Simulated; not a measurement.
Isolated molecules relaxed with PBE0-D4/def2-TZVP; ΔE leaves out vibrations. CCSD(T)/CBS is the MP2 limit (def2-TZVPP, def2-QZVPP) plus CCSD(T) − MP2 in def2-TZVPP, frozen cores. DFT in def2-TZVPP. B3LYP here is the variant with VWN-RPA as its local correlation; programs differ in this. Elements past krypton have def2 core potentials. For Ga, Sb outer-core shells are correlated without core-valence functions, which leaves a few kJ/mol of doubt a bond. Scalar relativity is left out up to krypton. One conformer a species, not always the lowest. Close contacts that the SMILES don't draw, and that count in the energies: H···Ga 2.02 Å in `CB[CH2][SbH][GaH][OH]`.

Consider the formal exchange of groups at a Ga–Ga bond: `[OH][GaH][GaH2]` + `CB[CH2][SbH2]` → `CB[CH2][SbH][GaH][OH]` + `[GaH3]`.

CCSD(T)/CBS gives -59.8 kJ/mol.

(1) Another level gave -73.2 kJ/mol. Which?
A. CCSD/def2-TZVPP
B. B3LYP/def2-TZVPP
C. r2SCAN/def2-TZVPP
D. MP2/def2-TZVPP

Largest T1 diagnostic among the species: 0.015.

Answers

(1) D. MP2/def2-TZVPP -73.2, CCSD/def2-TZVPP -48.4, r2SCAN -55.8, B3LYP -29.9 kJ/mol.

In def2-TZVPP, CCSD(T) changes the Hartree–Fock value by −42.4 kJ/mol (the triples alone add −8.6 kJ/mol) and MP2 changes it by −58.7 kJ/mol. The D4 term adds −15.0 kJ/mol with B3LYP and −8.2 kJ/mol with PBE0; it sums over pairs of atoms, weighted by their polarisabilities, and B3LYP, whose exchange is more repulsive, gets the larger term.

CCSD(T)/CBS has its own doubt, a few kJ/mol and more with outer-core shells, so smaller differences from it don't rank the levels.

Wall times of runs on species here (4 to 15 atoms): PBE0-D4/def2-TZVPP single point (4 runs), 0.75 to 11 s each on 2 to 4 threads, plus one NVIDIA H100 GPU for one of the runs; CCSD(T)/def2-TZVPP single point (4 runs), 2.8 s to 2.6 min each on 2 to 4 threads, plus one NVIDIA H100 GPU for one of the runs. They ran on various AMD EPYC and Intel Xeon processors (where recorded). Some hosts and some GPUs were shared with other jobs. The program was a development build.
